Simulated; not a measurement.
The gradient vanishes at this geometry of ClH3Si (point group Cs), reached from a start meant as SiH3Cl.

```xyz
5

Si     2.2739     0.1719     0.1013
Cl     0.2262    -0.0122     0.0371
H     -0.9121    -0.9438    -1.0055
H     -0.5527     1.0216    -0.2675
H     -1.0366    -0.3644     1.2766
```
Charge 0, spin multiplicity 1.

Minimum or saddle, according to PBE/def2-TZVP, restricted as run?

Minimum. Vibrational wavenumbers (cm⁻¹): 260, 286, 438, 521, 645, 774 (the lowest ones). This is not chlorosilane: it is an Si–Cl–H unit with the other two H atoms far beyond a normal bond length from Cl. It is a minimum of the spin-restricted surface and need not survive an unrestricted treatment. Another start of this set ends 245.0 kcal/mol lower at this level (the intended structure, SMILES [SiH3]Cl; C3v).
